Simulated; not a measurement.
Results of a calculation; reference values are marked as such.
U74+, configuration [Ar].

Code: a radial shooting solver on a logarithmic mesh with Libxc functionals. Model: scalar-relativistic Kohn-Sham, PBE, spin-polarised, spherical densities, finite nucleus; Fermi nuclear charge, rms radius 5.8571 fm.

Energy parts (hartree):
| part | energy |
|---|---|
| total | -21278.4244 |
| kinetic | 25997.5467 |
| electron-nucleus | -48993.7674 |
| Hartree | 1953.9085 |
| exchange-correlation | -236.1122 |

Orbitals (lengths in bohr, moments of r in powers of bohr; r(max) is where P^2 peaks):
orbital  occ.  eigenvalue (hartree)    r(max)
1s          2             -4495.703  0.008131
2s          2             -1026.305   0.04816
2p          6             -892.7658   0.04107
3s          2             -402.9203    0.1320
3p          6             -364.6151    0.1331

The highest occupied level is 3p at -9921.7 eV. Summed over all electrons, <r^2> = 0.2122 bohr^2, which gives a Langevin (diamagnetic) susceptibility term of -0.168 x 10^-6 cm^3/mol. The density falls to 0.001 e/bohr^3 at r = 0.46 bohr.

Time and hardware: the calculation behind this took 0.12 s on one thread (processor not recorded).
